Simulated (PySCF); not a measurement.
Vertical excitation energies

C3H8AsB.
InChI=1S/C3H8AsB/c1-2-3-5-4/h5H2,1,4H3

Theory: TDDFT wB97X-D/def2-SVPD, vertical, gas phase, core orbitals frozen in the response (PySCF). Geometry: PBE0-D3(BJ)/def2-SVP; no solvent, vibrations or thermal averaging. The wB97X-D/def2-SVPD calculation is non-relativistic and has no spin–orbit coupling, an omission that weighs most on arsenic.

```tsv
state	E (eV)	E (hartree)	f	symmetry	main configurations (H = HOMO, L = LUMO)
S1	5.56	0.2044	0.0000	–	H→L (50%), H→L+1 (28%)
S2	6.03	0.2216	0.121	A′	H-1→L (49%), H→L+5 (18%), H-1→L+1 (16%)
S3	6.45	0.2372	0.0031	A″	H→L+3 (45%), H→L (21%), H→L+1 (14%)
S4	6.51	0.2391	0.0011	–	H-1→L+5 (53%), H-1→L+2 (20%), H→L+3 (9%)
S5	6.51	0.2393	0.018	A′	H-1→L+1 (42%), H-1→L (29%), H-1→L+3 (10%)
S6	6.56	0.2410	0.0041	A′	H-1→L+3 (76%), H-1→L+1 (13%)
S7	6.63	0.2436	0.0000	–	H→L+1 (46%), H→L+3 (31%), H→L (16%)
S8	6.81	0.2502	0.0090	A″	H-1→L+2 (73%), H-1→L+5 (20%)
S9	6.90	0.2534	0.041	A′	H→L+2 (93%)
S10	7.48	0.2750	0.442	A′	H→L+5 (28%), H-1→L+1 (18%), H-1→L+6 (14%)
```

Triplets, Tamm–Dancoff:

| state | E (eV) | λ (nm) | main configurations (H = HOMO, L = LUMO) |
| --- | --- | --- | --- |
| T1 | 4.92 | 252.1 | H-1→L (34%), H-1→L+1 (27%), H→L+5 (9%) |
| T2 | 5.26 | 235.6 | H→L (41%), H→L+1 (28%) |
| T3 | 5.60 | 221.6 | H→L+5 (68%) |
| T4 | 6.21 | 199.8 | H-1→L+5 (66%), H-1→L+2 (11%) |

The lowest singlet lies at 5.56 eV (223 nm, ultraviolet) and is dark (f under 0.0005); its leading configuration is HOMO→LUMO (50%). The most intense listed level is S10 at 7.48 eV (166 nm, f = 0.442), 1.92 eV above S1. It is the last of those listed, so stronger ones may follow. S4/S5 lie within about 0.01 eV of each other. Löwdin shares by element: HOMO carbon 76%, boron 10%; LUMO arsenic 31%, hydrogen 30% or more, boron 12% (atoms not listed hold the other 27%). Weighted by f, the mean energy of these states is 7.12 eV. The listed states span 1.92 eV, and the widest gap between neighbours is 0.59 eV (S9 to S10). Of the 10 states listed, 4 reach f = 0.01 and 2 stay under 0.0005. All these states lie below the vertical ionisation energy of 8.71 eV (ΔSCF). Symmetry labels in Cs follow from the direction of the transition dipole and are given only for states with f of 0.002 or more. The window holds the lowest 10 singlets.

On Arm Neoverse V2, one thread, shared host with 96 logical CPUs at a one-minute load of 76, this took 77 s and 0.96 GiB of memory at its peak.
